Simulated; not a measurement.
Species: Zr. Configuration: [Kr] 5s2 4d(up 1.75, down 0.25) (fractional occupations, a model configuration).

Method: scalar-relativistic Kohn-Sham, PBE, spin-polarised, spherical densities, point nucleus; computed with a radial shooting solver on a logarithmic mesh with Libxc functionals.

Energy parts (eV):
part                       energy
total                  -97921.345
kinetic                100685.010
electron-nucleus      -235782.690
Hartree                 40275.869
exchange-correlation    -3099.535

Orbitals (lengths in bohr, moments of r in powers of bohr; r(max) is where P^2 peaks; r(90%) holds 90 % of the orbital's charge):
| orbital | occ. | eigenvalue (eV) | r(90%) | r(max) |
|---|---|---|---|---|
| 1s up | 1 | -17825.05 | 0.0664 | 0.02414 |
| 1s down | 1 | -17825.05 | 0.0664 | 0.02414 |
| 2s up | 1 | -2469.804 | 0.251 | 0.1370 |
| 2s down | 1 | -2469.696 | 0.251 | 0.1370 |
| 2p up | 3 | -2202.400 | 0.231 | 0.1095 |
| 2p down | 3 | -2202.322 | 0.231 | 0.1095 |
| 3s up | 1 | -404.7077 | 0.678 | 0.4082 |
| 3s down | 1 | -404.6499 | 0.678 | 0.4082 |
| 3p up | 3 | -317.5979 | 0.700 | 0.4023 |
| 3p down | 3 | -317.5339 | 0.700 | 0.4023 |
| 3d up | 5 | -174.6654 | 0.728 | 0.3474 |
| 3d down | 5 | -174.5654 | 0.728 | 0.3475 |
| 4s up | 1 | -54.7691 | 1.77 | 1.079 |
| 4s down | 1 | -54.0566 | 1.77 | 1.077 |
| 4p up | 3 | -32.7869 | 2.04 | 1.182 |
| 4p down | 3 | -31.9560 | 2.03 | 1.178 |
| 4d up | 1.75 | -3.9683 | 3.74 | 1.599 |
| 4d down | 0.25 | -3.0953 | 3.96 | 1.595 |
| 5s up | 1 | -4.6472 | 5.46 | 3.121 |
| 5s down | 1 | -4.1586 | 5.67 | 3.200 |

The highest occupied level is 4d down at -3.095 eV. Spin moment in Bohr magnetons: 1.5. Summed over all electrons, <r^2> = 65.85 bohr^2, which gives a Langevin (diamagnetic) susceptibility term of -52.2 x 10^-6 cm^3/mol. The density falls to 0.001 e/bohr^3 at r = 5.08 bohr.

Cost: the run behind this took 0.19 s on one thread (processor not recorded).
